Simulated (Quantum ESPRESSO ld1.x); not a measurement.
Md2+, configuration [Rn] 5f13 (the NIST ground configuration).

Calculated with ld1.x of Quantum ESPRESSO 7.5: Dirac Kohn-Sham, PBE, spin-unpolarised, spherical densities, point nucleus; open shells fill j = l - 1/2 first.

Energy parts (Ry):
| part | energy |
|---|---|
| total | -71714.71 |
| kinetic | 93770.78 |
| electron-nucleus | -190610.27 |
| Hartree | 26269.80 |
| exchange-correlation | -1145.02 |

Orbitals (lengths in bohr, moments of r in powers of bohr):
| orbital | occ. | eigenvalue (Ry) | <r^2> |
|---|---|---|---|
| 1s1/2 | 2 | -10749.7 | 0.0001977 |
| 2s1/2 | 2 | -2083.25 | 0.002867 |
| 2p1/2 | 2 | -2013.16 | 0.001932 |
| 2p3/2 | 4 | -1559.65 | 0.003089 |
| 3s1/2 | 2 | -541.511 | 0.01867 |
| 3p1/2 | 2 | -509.951 | 0.01662 |
| 3p3/2 | 4 | -402.899 | 0.02264 |
| 3d3/2 | 4 | -355.443 | 0.01678 |
| 3d5/2 | 6 | -335.088 | 0.01835 |
| 4s1/2 | 2 | -145.768 | 0.08501 |
| 4p1/2 | 2 | -131.226 | 0.08390 |
| 4p3/2 | 4 | -102.034 | 0.1094 |
| 4d3/2 | 4 | -79.7211 | 0.1062 |
| 4d5/2 | 6 | -74.5821 | 0.1139 |
| 4f5/2 | 6 | -45.1776 | 0.1025 |
| 4f7/2 | 8 | -43.7417 | 0.1060 |
| 5s1/2 | 2 | -34.3515 | 0.3459 |
| 5p1/2 | 2 | -28.3452 | 0.3684 |
| 5p3/2 | 4 | -20.7265 | 0.4815 |
| 5d3/2 | 4 | -12.1018 | 0.5799 |
| 5d5/2 | 6 | -10.9830 | 0.6265 |
| 5f5/2 | 6 | -1.56143 | 1.388 |
| 5f7/2 | 7 | -1.40363 | 1.512 |
| 6s1/2 | 2 | -5.62670 | 1.693 |
| 6p1/2 | 2 | -3.84976 | 2.122 |
| 6p3/2 | 4 | -2.69906 | 3.093 |

The highest occupied level is 5f7/2 at -19.097 eV. For comparison, the ionisation energy in NIST's Atomic Spectra Database is 24.3 eV (semi-empirical). In exact Kohn-Sham theory the highest level is minus the ionisation energy, but local and semilocal functionals leave it too shallow, through self-interaction and a potential that decays too fast; potentials with the right tail come closer. Summed over all electrons, <r^2> = 52.05 bohr^2, which gives a Langevin (diamagnetic) susceptibility term of -41.2 x 10^-6 cm^3/mol. The density falls to 0.001 e/bohr^3 at r = 3.49 bohr.

Beside tabulated values, note that spin-unpolarised runs miss the spin-polarisation part of the exchange energy of open shells.

The run behind this took 1.1 s on one thread (processor not recorded).
